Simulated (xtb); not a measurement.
Zn(Et)2 (C4H10Zn), SMILES [Zn]([CH2]C)[CH2]C. All values are semi-empirical tight-binding results from xtb (GFN2-xTB unless named), good for trends rather than for accurate numbers. Coordinates come from a GFN2-xTB optimisation. The isomer is the one that the SMILES or the coordinates give; other isomers of the formula were not compared. Other conformers were not sampled.

For metal compounds this method's bond lengths and energies can be far off.

```
Quantity                                      Result
-------------------------------------  -------------
point group as xtb finds it                       C2
orbital gap                                  4.01 eV
zero-point energy                      79.0 kcal/mol
G − E(el) at 298.15 K (modified RRHO)  57.5 kcal/mol
```
